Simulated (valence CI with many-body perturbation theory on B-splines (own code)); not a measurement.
# E1 line list for Hs⁷⁶⁺

Computed by valence CI with perturbative core correlation (CI+MBPT): four valence electrons over a frozen Dirac-Fock core [Ar] 3d10, radial functions for each j: 11 s, 11 p, 9 d, 7 f, 5 g, 2 h, 1 i, with the one-electron correlation potential Σ1 (screened to all orders), the two-electron term Σ2, the three-electron term Σ3, Breit, model QED; selected single and double excitations, second order for the rest (own B-spline code, finite nucleus).

No measured spectrum was set against this ion. As an estimate, large intervals hold to a few tenths of a per cent, small ones and those within an open d or f shell to about a per cent.

Lines 51 to 100 of 268 in falling wavelength, among levels below 2251.3 eV, chosen from the strongest by gf and those to the six lowest levels. Wavelengths and rates use the calculated energies. Electric multipoles are in the length gauge, E1 and E2 with the static RPA response of the core. Weak lines are less certain than strong ones. Lines between different terms over intervals too small for the method are left out, as are lines whose strength nearly cancels. The highest levels of a list are the least certain.

Levels are named by their leading jj configuration (3d3/2^4 stands for four electrons in 3d with j = 3/2), which in mixed levels can hold well under half, so a name can repeat and another be missing. Letters in brackets count levels of one name in rising energy.

```tsv
λ vac (nm)	Upper	Lower	A (s⁻¹)	S (a.u.)
5.689	(4s 4p1/2 4p3/2 4d5/2) J=3 [c]	(4s^2 4p3/2 4d5/2) J=4	7.79e+10	4.95e-02
5.664	(4s 4p1/2 4p3/2^2) J=1 [b]	(4s^2 4p3/2^2) J=2	4.53e+10	1.22e-02
5.626	(4p1/2^2 4p3/2^2) J=2	(4s 4p1/2 4p3/2^2) J=3	1.36e+11	5.98e-02
5.605	(4s 4p1/2 4p3/2 4d5/2) J=4 [c]	(4s^2 4p3/2 4d5/2) J=4	3.21e+10	2.51e-02
5.592	(4s 4p1/2 4p3/2 4d3/2) J=1 [d]	(4s^2 4p3/2 4d3/2) J=2	6.03e+10	1.56e-02
5.586	(4s 4p1/2 4p3/2 4d3/2) J=2 [d]	(4s^2 4p3/2 4d3/2) J=3	8.63e+10	3.71e-02
5.581	(4s 4p1/2^2 4p3/2) J=1	(4s^2 4p1/2 4p3/2) J=1	3.74e+10	9.63e-03
5.515	(4p1/2^2 4p3/2 4d3/2) J=3	(4s 4p1/2 4p3/2 4d3/2) J=4	1.63e+11	9.45e-02
5.450	(4p1/2^2 4p3/2 4d3/2) J=2	(4s 4p1/2 4p3/2 4d3/2) J=3 [a]	1.10e+11	4.38e-02
5.224	(4p1/2^2 4p3/2^2) J=2	(4s 4p1/2 4p3/2^2) J=2 [a]	4.72e+10	1.66e-02
5.100	(4p1/2^2 4p3/2 4d3/2) J=1	(4s 4p1/2 4p3/2 4d3/2) J=2 [a]	1.06e+11	2.09e-02
4.811	(4s 4p1/2^2 4d3/2) J=1	(4s 4p1/2^2 4p3/2) J=1	6.81e+10	1.12e-02
4.797	(4s 4p1/2 4p3/2 4d3/2) J=2 [a]	(4s 4p1/2 4p3/2^2) J=3	5.74e+10	1.56e-02
4.680	(4s 4p1/2^2 4d3/2) J=2	(4s 4p1/2^2 4p3/2) J=1	1.46e+10	3.68e-03
4.653	(4s 4p1/2 4p3/2 4d3/2) J=2 [b]	(4s 4p1/2 4p3/2^2) J=2 [b]	6.40e+10	1.59e-02
4.586	(4p1/2^2 4p3/2 4d3/2) J=2	(4p1/2^2 4p3/2^2) J=2	7.20e+10	1.71e-02
4.555	(4s^2 4p1/2 4d3/2) J=2	(4s^2 4p1/2 4p3/2) J=2	6.15e+10	1.43e-02
4.445	(4s^2 4p1/2 4d3/2) J=2	(4s^2 4p1/2 4p3/2) J=1	3.96e+09	8.59e-04
4.410	(4s 4p1/2^2 4d3/2) J=1	(4s 4p1/2^2 4p3/2) J=2	2.00e+10	2.54e-03
4.410	(4p1/2^2 4p3/2 4d3/2) J=1	(4p1/2^2 4p3/2^2) J=2	8.62e+10	1.09e-02
4.300	(4s 4p1/2^2 4d3/2) J=2	(4s 4p1/2^2 4p3/2) J=2	7.24e+10	1.42e-02
4.052	(4s^2 4p1/2 4d3/2) J=1	(4s^2 4p1/2 4p3/2) J=2	1.68e+07	1.65e-06
3.966	(4s^2 4p1/2 4d3/2) J=1	(4s^2 4p1/2 4p3/2) J=1	4.50e+10	4.16e-03
3.633	(4s 4p1/2^2 4f7/2) J=3	(4s 4p1/2^2 4d5/2) J=2	6.01e+11	9.96e-02
3.603	(4s^2 4p1/2 4f7/2) J=3	(4s^2 4p1/2 4d5/2) J=3	5.68e+10	9.17e-03
3.595	(4s^2 4p1/2 4f7/2) J=4	(4s^2 4p1/2 4d5/2) J=3	6.09e+11	1.26e-01
3.578	(4s^2 4p1/2 4f7/2) J=3	(4s^2 4p1/2 4d5/2) J=2	7.20e+11	1.14e-01
3.560	(4s 4p1/2^2 4f7/2) J=4	(4s 4p1/2^2 4d5/2) J=3	5.52e+11	1.11e-01
3.481	(4s 4p1/2^2 4d5/2) J=3	(4s^2 4p1/2 4d3/2) J=2	5.16e+08	7.51e-05
3.351	(4s 4p1/2^2 4d5/2) J=2	(4s^2 4p1/2 4d3/2) J=2	1.89e+09	1.75e-04
3.040	(4s 4p1/2 4p3/2 4d5/2) J=1 [a]	(4s 4p1/2 4p3/2^2) J=1 [b]	3.00e+11	1.25e-02
2.989	(4s 4p1/2 4p3/2 4d5/2) J=2 [b]	(4s 4p1/2 4p3/2^2) J=2 [b]	6.25e+11	4.12e-02
2.980	(4s 4p1/2 4p3/2 4d5/2) J=2 [b]	(4s 4p1/2 4p3/2^2) J=1 [a]	1.88e+11	1.23e-02
2.935	(4s 4p1/2 4p3/2 4d5/2) J=1 [b]	(4s 4p1/2 4p3/2^2) J=1 [b]	3.62e+11	1.36e-02
2.918	(4s 4p1/2 4p3/2 4d5/2) J=3 [a]	(4s 4p1/2 4p3/2^2) J=3	1.18e+11	1.02e-02
2.917	(4s 4p1/2 4p3/2 4d5/2) J=1 [b]	(4s 4p1/2 4p3/2^2) J=2 [b]	2.81e+11	1.03e-02
2.908	(4s 4p1/2 4p3/2 4d5/2) J=1 [a]	(4s 4p1/2 4p3/2^2) J=0	6.19e+11	2.25e-02
2.905	(4s 4p1/2^2 4d5/2) J=2	(4s 4p1/2^2 4p3/2) J=1	1.45e+12	8.78e-02
2.895	(4s^2 4p3/2 4d5/2) J=2	(4s^2 4p3/2^2) J=2	1.20e+12	7.21e-02
2.880	(4s^2 4p1/2 4f5/2) J=2	(4s^2 4p1/2 4d3/2) J=1	9.20e+11	5.42e-02
2.870	(4s^2 4p1/2 4d5/2) J=2	(4s^2 4p1/2 4p3/2) J=2	2.41e+11	1.41e-02
2.869	(4s 4p1/2 4p3/2 4d5/2) J=3 [b]	(4s 4p1/2 4p3/2^2) J=3	1.14e+12	9.30e-02
2.866	(4s 4p1/2 4p3/2 4d5/2) J=2 [a]	(4s 4p1/2 4p3/2^2) J=2 [a]	1.19e+12	6.94e-02
2.864	(4s 4p1/2 4p3/2 4d5/2) J=1 [c]	(4s 4p1/2 4p3/2^2) J=1 [b]	3.76e+11	1.31e-02
2.861	(4s 4p1/2 4p3/2 4d5/2) J=0	(4s 4p1/2 4p3/2^2) J=1 [b]	1.75e+12	2.02e-02
2.855	(4s^2 4p1/2 4d5/2) J=3	(4s^2 4p1/2 4p3/2) J=2	1.69e+12	1.36e-01
2.850	(4s 4p1/2 4p3/2 4d5/2) J=2 [c]	(4s 4p1/2 4p3/2^2) J=1 [b]	3.26e+11	1.86e-02
2.841	(4s 4p1/2^2 4d5/2) J=3	(4s 4p1/2^2 4p3/2) J=2	1.60e+12	1.27e-01
2.841	(4s 4p1/2 4p3/2 4d5/2) J=4 [b]	(4s 4p1/2 4p3/2^2) J=3	9.93e+11	1.01e-01
2.839	(4s 4p1/2 4p3/2 4d5/2) J=1 [c]	(4s 4p1/2 4p3/2^2) J=1 [a]	1.61e+12	5.47e-02
```

Timing: the calculation behind this took 6.1 min of wall time on one thread of Arm Neoverse N1. The host was shared with other jobs, which can slow a run.
